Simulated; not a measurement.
Species: Th II. Configuration: [Rn] 5f0.5 6d1 7s1.5 (fractional occupations, a model configuration). All-electron calculation, Dirac Kohn-Sham, PBEsol, spin-unpolarised, spherical densities, finite nucleus; open shells fill j = l - 1/2 first; Fermi nuclear charge, rms radius 5.7848 fm. Program: a radial shooting solver on a logarithmic mesh with Libxc functionals.

Radial electron density D(r) = 4 pi r^2 rho(r):

```
   r/bohr * D(r) (the largest magnitude, 172, reaches the edge; | marks zero)
0.0006567 |   *
0.0007707 |    *
0.0008972 |     *
 0.001053 |      *
 0.001236 |        *
  0.00145 |          *
 0.001701 |            *
 0.001981 |              *
 0.002324 |                 *
 0.002728 |                     *
 0.003201 |                         *
 0.003756 |                            *
 0.004373 |                                *
 0.005132 |                                    *
 0.006022 |                                       *
 0.007067 |                                          *
 0.008228 |                                           *
 0.009655 |                                           *
  0.01133 |                                          *
   0.0133 |                                         *
   0.0156 |                                       *
  0.01816 |                                      *
  0.02132 |                                      *
  0.02502 |                                         *
  0.02936 |                                              *
  0.03445 |                                                   *
   0.0401 |                                                      *
  0.04706 |                                                      *
  0.05523 |                                                   *
  0.06481 |                                              *
  0.07606 |                                            *
  0.08854 |                                             *
   0.1039 |                                                  *
   0.1219 |                                                     *
   0.1431 |                                                 *
   0.1679 |                                        *
   0.1955 |                                 *
   0.2294 |                                *
   0.2692 |                                    *
   0.3159 |                                     *
   0.3707 |                               *
   0.4316 |                       *
   0.5065 |               *
   0.5944 |            *
   0.6975 |          *
   0.8185 |         *
   0.9529 |      *
    1.118 |    *
    1.312 |   *
     1.54 |  *
    1.793 | *
    2.104 | *
    2.469 |*
    2.897 |*
      3.4 *
    3.958 *
    4.645 *
    5.451 *
    6.396 *
    7.506 *
    8.738 *
    10.25 *
```

D(r) has 4 maxima, at r = 0.00920, 0.0434, 0.121, 0.301 bohr, and minima at 0.0186, 0.0767, 0.215 bohr, inside which lie 2.06, 10.92, 30.06 electrons.

Cost: the calculation behind this took 0.18 s (wall time) on one thread (processor not recorded).
